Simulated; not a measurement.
Species: C4H5, charge -1, multiplicity 1. It need not be the lowest isomer of its formula. Whether it binds its extra electron was not tested at this geometry. 
Structure (B3LYP-D3(BJ)/def2-TZVP minimum search):
```
C
C 1 1.3017
H 2 1.0852 1 138.34
C 1 1.4819 2 144.30 3 -22.96
H 4 1.0974 1 113.05 2 -8.50
H 4 1.0976 5 108.25 1 124.40
H 4 1.0999 5 109.26 6 115.31
C 1 1.4857 2 72.89 3 136.34
H 8 1.1132 1 109.79 2 93.98
```
Charge -1, spin multiplicity 1.

Total electronic energies in hartree. Correlated levels leave the core frozen unless marked. No spin-orbit coupling. No relativistic terms. Basis-set limits of correlation are two-point, X^-3; Hartree-Fock from the larger set. The bracket is a focal-point correction in the basis named.

The Hartree-Fock reference is unstable (checked in the largest basis), which strains HF and MP2. 

```csv
level,program,energy (Eh)
RI-HF/cc-pVQZ,unnamed code,-154.22543
BHLYP-D3(BJ)/def2-TZVPD,unnamed code + dftd3,-155.20914
r2SCANh-D4/def2-TZVPD,unnamed code + dftd4,-155.20779
r2SCAN0-D4/def2-TZVPD,unnamed code + dftd4,-155.19604
MP2/cc-pVTZ,unnamed code,-154.88909
RI-MP2/aug-cc-pVTZ,unnamed code,-154.91521
RI-MP2/aug-cc-pVQZ,unnamed code,-154.95942
SCS-MP2/6-31G*,unnamed code,-154.65150
"RI-MP2/CBS(aug-cc-pVTZ,aug-cc-pVQZ)+[CCSD(T)-MP2]/aug-cc-pVTZ",unnamed code,-155.0446
```

Totals of different functionals don't rank their quality; only differences between species are comparable.
